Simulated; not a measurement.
cis-Ru(CN)2(CO)4 (RuC₆N₂O₄). Total charge 0; triplet. Geometry PBE-D4/def2-SVP; atoms count from 1.

Cartesian coordinates in Å:
```
Ru 0.016 0.161 0.099
C 0.346 1.288 1.709
N 0.541 1.969 2.664
C -0.436 -1.066 -2.059
O -0.431 -2.205 -2.238
C 0.249 -1.714 0.756
N 0.394 -2.810 1.181
C -0.327 1.740 -1.085
O -0.518 2.667 -1.736
C 1.931 0.114 -0.309
O 3.066 0.077 -0.487
C -1.870 -0.045 0.581
O -2.960 -0.175 0.923
```

In the def2 sets Ru takes a core potential; there is no spin–orbit coupling. Single mean-field runs in def2-TZVP are fitted with def2-universal-jkfit. The name describes the singlet; other states may take another shape. At PBE0-D4/def2-TZVP a singlet of charge 0 lies 3.30 eV below the triplet, each at its own geometry.

**Question.** Estimate the Mulliken populations from the PBE0/def2-TZVP orbitals of the program.

**Answer.** 
| atom | charge (e) | spin (α − β) | d electrons |
| --- | --- | --- | --- |
| Ru1 | 0.37 | 1.29 | 6.40 |
| C2 | -0.22 | -0.04 | – |
| N3 | -0.06 | 0.25 | – |
| C4 | 0.07 | 0.16 | – |
| O5 | -0.03 | 0.08 | – |
| C6 | -0.24 | -0.11 | – |
| N7 | -0.08 | 0.22 | – |
| C8 | 0.08 | 0.04 | – |
| O9 | -0.02 | 0.03 | – |
| C10 | 0.10 | 0.02 | – |
| O11 | -0.04 | 0.02 | – |
| C12 | 0.10 | 0.02 | – |
| O13 | -0.04 | 0.02 | – |
Mulliken values and Mayer orders depend strongly on the basis.

**Question.** Where does the spin sit?

**Answer.** Summed by element: Ru 1.29, C 0.08, N 0.47, O 0.16, of 2 unpaired in all. Largest on single atoms: Ru1 1.29, N3 0.25, N7 0.22.

**Question.** And the Mayer bond orders between bonded heavy atoms (over 0.3)?

**Answer.** Ru1–C2 0.98 (1.99 Å); Ru1–C4 0.45 (2.52 Å); Ru1–C6 0.92 (2.00 Å); Ru1–C8 0.81 (2.00 Å); Ru1–C10 0.92 (1.96 Å); Ru1–C12 0.92 (1.96 Å); C2–N3 2.73 (1.19 Å); C4–O5 2.38 (1.15 Å); C6–N7 2.81 (1.19 Å); C8–O9 2.37 (1.15 Å); C10–O11 2.36 (1.15 Å); C12–O13 2.36 (1.15 Å).
